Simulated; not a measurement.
At II, 84 electrons, occupied as [Xe] 4f14 5d9 6s2 6p4 7s1 (not the ground configuration). Calculated with a radial shooting solver on a logarithmic mesh with Libxc functionals: scalar-relativistic Kohn-Sham, PBEsol, spin-polarised, spherical densities, finite nucleus; open shells are filled with parallel spins first (spin-orbit coupling, left out, can overturn this in heavy ions); Fermi nuclear charge, rms radius 5.5391 fm.

X-ray form factor f0, the Fourier transform of the density (f0(0) = 84):

sin(theta)/lambda (1/angstrom),f0 (electrons)
0.05,82.614
0.1,79.314
0.15,75.348
0.2,71.279
0.25,67.319
0.3,63.584
0.4,56.883
0.5,51.073
0.6,46.031
0.8,37.953
1,31.794
1.25,25.754
1.5,21.200
2,15.844

Timing: the calculation behind this needed 0.3 s on one thread of Arm Neoverse V2. The host was shared with other jobs, which can slow a run.
